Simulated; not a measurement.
A nucleus of charge 114.7 with 114 electrons, configuration [Rn] 5f14 6d10 7s2 7p2.

Calculated with a radial shooting solver on a logarithmic mesh with Libxc functionals: scalar-relativistic Kohn-Sham, PBE, spin-polarised, spherical densities, finite nucleus; open shells are filled with parallel spins first (spin-orbit coupling, left out, can overturn this in heavy ions); Fermi nuclear charge, rms radius 6.1 fm (estimated from 0.836 A^(1/3) + 0.57 fm).

Energy parts (eV):
| part | energy |
|---|---|
| total | -1362344.05 |
| kinetic | 1843861.55 |
| electron-nucleus | -3666415.85 |
| Hartree | 479661.27 |
| exchange-correlation | -19451.01 |

Orbitals (lengths in bohr, moments of r in powers of bohr; <r^-3> diverges for s and p1/2; r(max) is where P^2 peaks):
| orbital | occ. | eigenvalue (eV) | r(max) | <r^-3> | <r^2> |
|---|---|---|---|---|---|
| 1s up | 1 | -205337.7 | 0.004916 | - | 0.0001288 |
| 1s down | 1 | -205337.7 | 0.004916 | - | 0.0001288 |
| 2s up | 1 | -42325.80 | 0.03265 | - | 0.001865 |
| 2s down | 1 | -42325.79 | 0.03265 | - | 0.001865 |
| 2p up | 3 | -31217.21 | 0.03081 | 130700 | 0.002002 |
| 2p down | 3 | -31217.20 | 0.03081 | 130700 | 0.002002 |
| 3s up | 1 | -11419.47 | 0.09505 | - | 0.01221 |
| 3s down | 1 | -11419.46 | 0.09505 | - | 0.01221 |
| 3p up | 3 | -8466.771 | 0.1046 | 34770 | 0.01501 |
| 3p down | 3 | -8466.762 | 0.1046 | 34770 | 0.01501 |
| 3d up | 5 | -6765.093 | 0.08692 | 2934 | 0.01290 |
| 3d down | 5 | -6765.086 | 0.08692 | 2934 | 0.01290 |
| 4s up | 1 | -3309.309 | 0.2110 | - | 0.05450 |
| 4s down | 1 | -3309.298 | 0.2110 | - | 0.05450 |
| 4p up | 3 | -2355.158 | 0.2385 | 10200 | 0.07029 |
| 4p down | 3 | -2355.147 | 0.2385 | 10200 | 0.07029 |
| 4d up | 5 | -1708.526 | 0.2416 | 814.8 | 0.07595 |
| 4d down | 5 | -1708.514 | 0.2416 | 814.8 | 0.07595 |
| 4f up | 7 | -1120.682 | 0.2031 | 191.2 | 0.06821 |
| 4f down | 7 | -1120.671 | 0.2031 | 191.2 | 0.06821 |
| 5s up | 1 | -886.0601 | 0.4192 | - | 0.2083 |
| 5s down | 1 | -886.0388 | 0.4192 | - | 0.2083 |
| 5p up | 3 | -566.6197 | 0.4839 | 2969 | 0.2835 |
| 5p down | 3 | -566.6006 | 0.4839 | 2969 | 0.2835 |
| 5d up | 5 | -328.8694 | 0.5313 | 211.3 | 0.3613 |
| 5d down | 5 | -328.8443 | 0.5313 | 211.3 | 0.3612 |
| 6s up | 1 | -177.2077 | 0.8221 | - | 0.8381 |
| 6s down | 1 | -177.1503 | 0.8221 | - | 0.8382 |
| 5f up | 7 | -112.8968 | 0.5801 | 37.46 | 0.5049 |
| 5f down | 7 | -112.8616 | 0.5801 | 37.47 | 0.5049 |
| 6p up | 3 | -88.3972 | 1.000 | 633.1 | 1.317 |
| 6p down | 3 | -88.3484 | 1.001 | 633.3 | 1.315 |
| 6d up | 5 | -25.4805 | 1.265 | 28.49 | 2.554 |
| 6d down | 5 | -25.2063 | 1.263 | 28.99 | 2.500 |
| 7s up | 1 | -22.8282 | 1.833 | - | 4.847 |
| 7s down | 1 | -21.9738 | 1.816 | - | 4.735 |
| 7p up | 2 | -8.7453 | 2.633 | 56.75 | 11.03 |
| 7p down | 0 | -7.4356 | 2.613 | 58.18 | 11.00 |

The highest occupied level is 7p up at -8.745 eV. The spin density at the nucleus is -128.0 e/bohr^3 (1s -3.3, 2s 1.7, 3s 0.9, 4s 0.1, 5s 1.0, 6s 2.2, 7s -130.7). Spin moment in Bohr magnetons: 2. Summed over all electrons, <r^2> = 81.78 bohr^2, which gives a Langevin (diamagnetic) susceptibility term of -64.8 x 10^-6 cm^3/mol. The density falls to 0.001 e/bohr^3 at r = 4.55 bohr.

Cost: the calculation behind this took 0.37 s (wall time) on one thread (processor not recorded).
